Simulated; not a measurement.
Isoelectronic series with 77 electrons, each ion in its NIST ground configuration. Calculated with a radial shooting solver on a logarithmic mesh with Libxc functionals: Dirac Kohn-Sham, PBE, spin-unpolarised, spherical densities, finite nucleus; open shells are shared between the two j in proportion to 2j + 1; Fermi nuclear charge, rms radius of each element as measured or else 0.836 A^(1/3) + 0.57 fm. Total energies (hartree) and mean radii <r> (bohr):

ion    configuration  E (hartree)   5d5/2   5d3/2
Po7+   [Xe] 4f14 5d9  -22228.2916   1.122   1.092
U15+   [Xe] 4f14 5d9  -28001.4293  0.8413  0.8201
Fm23+  [Xe] 4f14 5d9  -34697.0878  0.6857  0.6673
Hs31+  [Xe] 4f14 5d9  -42460.8236  0.5825  0.5652

Run times: 4 timed runs behind this took 0.13 to 0.14 s of wall time each, on one thread (processor not recorded).
